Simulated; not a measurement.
As(NMe2)3 (C6H18AsN3). Total charge 0; singlet. Geometry r2SCAN-D4/def2-SVP; atoms count from 1.

Cartesian coordinates in Å:
```
As 1.0007 -0.3988 0.0178
N -0.3272 -1.4867 -0.6918
C -0.1618 -2.9109 -0.5131
C -1.6994 -1.0632 -0.8482
H -0.7117 -3.3092 0.3682
H 0.9046 -3.1582 -0.3835
H -0.5285 -3.4629 -1.4011
H -1.7395 0.0255 -0.9987
H -2.1535 -1.5469 -1.7356
H -2.3330 -1.3223 0.0275
N 0.5394 1.0817 -1.0525
C 1.1871 2.3265 -0.6807
C 0.6038 0.8488 -2.4836
H 2.2405 2.3970 -1.0335
H 1.1835 2.4454 0.4123
H 0.6383 3.1781 -1.1233
H 0.1673 -0.1298 -2.7293
H 0.0266 1.6291 -3.0131
H 1.6405 0.8774 -2.8882
N 0.3692 0.3771 1.5817
C 0.8416 -0.1915 2.8237
C -0.8999 1.0588 1.6850
H 1.0008 0.5997 3.5832
H 1.8056 -0.7027 2.6673
H 0.1341 -0.9289 3.2640
H -1.1836 1.4697 0.7050
H -1.7175 0.3952 2.0399
H -0.8280 1.9018 2.4006
```

(1) Estimate the Mulliken populations from the PBE0/def2-TZVP orbitals of the program.

(2) And the Mayer bond orders between heavy atoms (over 0.3)?

Results:

(1) 
| atom | charge (e) |
| --- | --- |
| As1 | 0.40 |
| N2 | -0.25 |
| C3 | -0.30 |
| C4 | -0.30 |
| H5 | 0.11 |
| H6 | 0.13 |
| H7 | 0.12 |
| H8 | 0.15 |
| H9 | 0.12 |
| H10 | 0.11 |
| N11 | -0.30 |
| C12 | -0.30 |
| C13 | -0.30 |
| H14 | 0.11 |
| H15 | 0.15 |
| H16 | 0.12 |
| H17 | 0.15 |
| H18 | 0.12 |
| H19 | 0.11 |
| N20 | -0.25 |
| C21 | -0.30 |
| C22 | -0.30 |
| H23 | 0.12 |
| H24 | 0.13 |
| H25 | 0.11 |
| H26 | 0.15 |
| H27 | 0.11 |
| H28 | 0.12 |
Mulliken values depend strongly on the basis.

(2) As1–N2 1.02 (1.86 Å); As1–N11 0.94 (1.88 Å); As1–N20 1.02 (1.86 Å); N2–C3 1.00 (1.44 Å); N2–C4 0.96 (1.44 Å); N11–C12 0.97 (1.45 Å); N11–C13 0.97 (1.45 Å); N20–C21 1.00 (1.45 Å); N20–C22 0.96 (1.44 Å).
